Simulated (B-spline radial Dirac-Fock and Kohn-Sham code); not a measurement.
Electron momentum distribution of Am¹²⁺: Compton profiles

System: americium as Am¹²⁺, [Xe] 4f14 5d10 5f1 6s2 6p2.

Input of the calculation (task.json; shells as n, l, electrons):

```json
{"items": [{
  "Z": 95,
  "q": 12,
  "cfg": [[1, 0, 2], [2, 0, 2], [2, 1, 6], [3, 0, 2], [3, 1, 6], [3, 2, 10], [4, 0, 2], [4, 1, 6], [4, 2, 10], [4, 3, 14], [5, 0, 2], [5, 1, 6], [5, 2, 10], [5, 3, 1], [6, 0, 2], [6, 1, 2]],
  "A": 243,
  "rrms": 5.9048,
  "do": ["scatter"],
  "s": [0.0, 0.05, 0.1, 0.15, 0.2, 0.25, 0.3, 0.35, 0.4, 0.45, 0.5, 0.6, 0.7, 0.8, 0.9, 1.0, 1.1, 1.2, 1.4, 1.6, 1.8, 2.0, 2.5, 3.0, 3.5, 4.0, 5.0, 6.0],
  "pz": [0, 0.1, 0.14, 0.21, 0.3, 0.43, 0.62, 0.9, 1.3, 1.9, 2.7, 3.9, 5.6, 8.1, 12.0, 17.0, 24.0, 35.0, 50.0, 72.0, 100.0],
  "hv_scatter": [1000, 2000, 5000, 10000, 20000, 30000, 50000, 1000000]
}]}
```

Run with: `python xray_run.py task.json out`

Calculated with a radial finite-basis atomic code, using the impulse approximation on relativistic Hartree-Fock (Dirac-Fock) wave functions, averaged over the configuration. pz is in atomic units of momentum; subshell profiles are per electron, for a selection of subshells; open shells are spread over both j values by their weights.

```csv
pz,J total,J 2p3/2,J 4d3/2,J 4f5/2,J 6p3/2
0,6.737,0.0147,0.0558,0.0443,0.299
0.14,6.719,0.0147,0.0558,0.0443,0.299
0.21,6.697,0.0147,0.0558,0.0443,0.298
0.3,6.655,0.0147,0.0558,0.0443,0.298
0.43,6.572,0.0147,0.0558,0.0443,0.295
0.62,6.406,0.0147,0.0558,0.0443,0.284
0.9,6.095,0.0147,0.0558,0.0443,0.249
1.3,5.607,0.0147,0.0558,0.0443,0.165
1.9,4.965,0.0147,0.0557,0.0443,0.0593
2.7,4.193,0.0147,0.0554,0.0442,0.0300
3.9,3.059,0.0147,0.0536,0.0439,0.0191
5.6,2.202,0.0146,0.0457,0.0415,0.00379
8.1,1.540,0.0145,0.0265,0.0326,0.00267
12,0.8376,0.0141,0.00640,0.0160,0.000426
17,0.4468,0.0129,0.00227,0.00491,0.000312
24,0.2208,0.0102,0.00191,0.000856,6.96e-05
35,0.09054,0.00578,0.000621,6.74e-05,2.46e-05
50,0.03506,0.00217,9.83e-05,3.69e-06,1.49e-05
72,0.01281,0.000491,9.04e-06,< 1e-6,3.56e-06
100,0.005119,9.10e-05,< 1e-6,< 1e-6,< 1e-6
```

J(0) = 6.737. The 6s1/2 subshell gives the largest part, 12 %.

Mean momentum ⟨p⟩ by subshell (a.u.): 1s1/2 119, 2s1/2 42.1, 2p1/2 54.4, 2p3/2 42.9, 3s1/2 20.7, 3p1/2 24.7, 3p3/2 21.2, 3d3/2 25.5, 3d5/2 24.5, 4s1/2 11.1, 4p1/2 12.5, 4p3/2 11.1, 4d3/2 12.5, 4d5/2 12.1, 4f5/2 13.3, 4f7/2 13.1, 5s1/2 5.70, 5p1/2 6.14, 5p3/2 5.52, 5d3/2 5.75, 5d5/2 5.56, 5f5/2 5.17, 5f7/2 5.10, 6s1/2 3.04, 6p1/2 3.20, 6p3/2 2.94.
